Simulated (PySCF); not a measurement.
C$_{2}$H$_{6}$Zn, triplet, at a GFN2-xTB geometry (such geometries of metal compounds can be far from the true shape) (a higher spin typed on purpose: for a closed-shell molecule this is an excited state).

PySCF was given this input:
```python
from pyscf import gto, scf, dft

mol = gto.M(
    atom='''
Zn    0.190542   -0.648909    0.118071
C     0.920613    1.198423   -1.156166
H     1.930307    0.915754   -1.415434
H     0.876613    2.091309   -0.556201
H     0.263223    1.234238   -2.010281
C    -1.517924    0.835776    0.786036
H    -2.248511    0.167920    1.218256
H    -1.891890    1.366315   -0.072927
H    -1.062138    1.486545    1.515224
''',
    basis='cc-pvdz',
    charge=0,
    spin=2,
    verbose=3,
)

mf = dft.UKS(mol)
mf.xc = 'pbe'
mf.kernel()
```

Task: What is the computed nuclear repulsion energy (PySCF with PBE/cc-pVDZ)?

Result: 146.5378 Eh

Task: What <S^2> does PBE/cc-pVDZ give?

Result: 2.008

Task: Estimate the Mulliken (on the basis functions themselves) charges in atom order that PBE/cc-pVDZ returns for this input.

Result: Zn1 0.07, C2 -0.22, H3 0.06, H4 0.06, H5 0.06, C6 -0.22, H7 0.06, H8 0.06, H9 0.06

Task: Give the HOMO energy at the level PBE/cc-pVDZ.

Result: -3.97 eV

Task: What number of basis functions does PBE/cc-pVDZ give?

Result: 101

Task: Estimate the total energy that PBE/cc-pVDZ returns for this input.

Result: -1858.7414 Eh

These values belong to the state on which the SCF converged, which isn't shown to be the lowest.
